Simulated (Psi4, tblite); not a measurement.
Intermolecular potential of F4Si ··· C4H4S (SMILES F[Si](F)(F)F and c1ccsc1), singlet. Monomers: optimised at B3LYP-D3(BJ) (def2-TZVP), held rigid. Orientation: a random orientation, not optimised. R is the distance of the centres of mass, along which the second monomer moves.

Geometry at R = 5.20 Å (first 5 atoms: monomer A):
```
14

F      1.4942    -0.1345    -0.4523
Si    -0.0002     0.0001     0.0002
F     -0.3050     1.4946     0.3610
F     -0.9411    -0.4580    -1.1666
F     -0.2479    -0.9022     1.2576
C     -4.4944    -3.9101     0.8155
C     -3.7848    -3.3137    -0.2634
C     -3.9139    -1.9549    -0.2881
S     -4.9001    -1.3928     1.0018
C     -5.1461    -2.9902     1.5852
H     -4.5187    -4.9726     1.0091
H     -3.2059    -3.8695    -0.9865
H     -3.4861    -1.2574    -0.9890
H     -5.7537    -3.1621     2.4581
```

- GFN2-xTB (tblite)
- SAPT0/jun-cc-pVDZ, frozen core (Psi4)

Interaction energies in kJ/mol; the last columns give the difference from SAPT0:

```csv
R / Å,GFN2-xTB,SAPT0/jun-cc-pVDZ,GFN2-xTB − SAPT0/jun-cc-pVDZ
4.60,0.49,5.69,-5.20
4.80,-4.20,0.26,-4.46
4.99,-5.50,-1.73,-3.77
5.20,-5.41,-2.35,-3.05
5.44,-4.65,-2.27,-2.39
5.63,-3.96,-2.00,-1.97
5.87,-3.16,-1.61,-1.55
6.22,-2.22,-1.13,-1.09
6.67,-1.39,-0.71,-0.68
7.36,-0.68,-0.36,-0.32
8.40,-0.25,-0.15,-0.10
9.66,-0.07,-0.06,-0.01
```

GFN2-xTB is furthest from SAPT0/jun-cc-pVDZ at 4.60 (-5.20 kJ/mol, below); its mean absolute difference over the points is 2.05 kJ/mol.
